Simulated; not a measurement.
The numbers below are computed, except where a source is named.
Species: Au70+. Configuration: [He] 2s2 2p4 3p1 (not the ground configuration).

Level of theory: scalar-relativistic Kohn-Sham, exchange-only r2SCAN, spin-polarised, spherical densities, finite nucleus; open shells are filled with parallel spins first (spin-orbit coupling, left out, can overturn this in heavy ions); meta-GGA in the generalised Kohn-Sham scheme; Fermi nuclear charge, rms radius 5.4371 fm (a radial shooting solver on a logarithmic mesh with Libxc functionals).

Energy parts (hartree):
part                   energy
total             -11711.8129
kinetic            13687.1394
electron-nucleus  -25933.8781
Hartree              661.4956
exchange            -126.5698

Orbitals (lengths in bohr, moments of r in powers of bohr; <r^-3> diverges for s and p1/2; r(90%) holds 90 % of the orbital's charge):
| orbital | occ. | eigenvalue (hartree) | <r^-3> | <r^4> | r(90%) | <r^2> |
|---|---|---|---|---|---|---|
| 1s up | 1 | -3237.120 | - | 4.217e-07 | 0.0308 | 0.0003921 |
| 1s down | 1 | -3234.974 | - | 4.205e-07 | 0.0308 | 0.0003915 |
| 2s up | 1 | -767.2569 | - | 0.00005552 | 0.108 | 0.005704 |
| 2s down | 1 | -764.4244 | - | 0.00005575 | 0.108 | 0.005717 |
| 2p up | 3 | -699.5011 | 27050 | 0.00004337 | 0.101 | 0.004724 |
| 2p down | 1 | -695.9133 | 26950 | 0.00004368 | 0.101 | 0.004742 |
| 3s up | 0 | -319.6886 | - | 0.001417 | 0.240 | 0.03118 |
| 3s down | 0 | -315.9380 | - | 0.001440 | 0.241 | 0.03139 |
| 3p up | 1 | -299.6609 | 7884 | 0.001396 | 0.240 | 0.03044 |
| 3p down | 0 | -295.9562 | 7906 | 0.001423 | 0.241 | 0.03067 |
| 3d up | 0 | -285.0557 | 1055 | 0.0008790 | 0.215 | 0.02321 |
| 3d down | 0 | -281.8231 | 1057 | 0.0008885 | 0.216 | 0.02327 |
| 4p up | 0 | -164.4091 | 3284 | 0.01558 | 0.434 | 0.1058 |
| 4f up | 0 | -155.9281 | 140.7 | 0.007215 | 0.363 | 0.06988 |

The highest occupied level is 3p up at -8154.2 eV. The configuration is held as typed, so some empty levels lie below it. Summed over all electrons, <r^2> = 0.06155 bohr^2, which gives a Langevin (diamagnetic) susceptibility term of -0.0488 x 10^-6 cm^3/mol. The electron density at the nucleus is 2.239e+06 e/bohr^3 (large components only).

Cost: the calculation behind this needed 0.12 s (wall time) on one thread (processor not recorded).
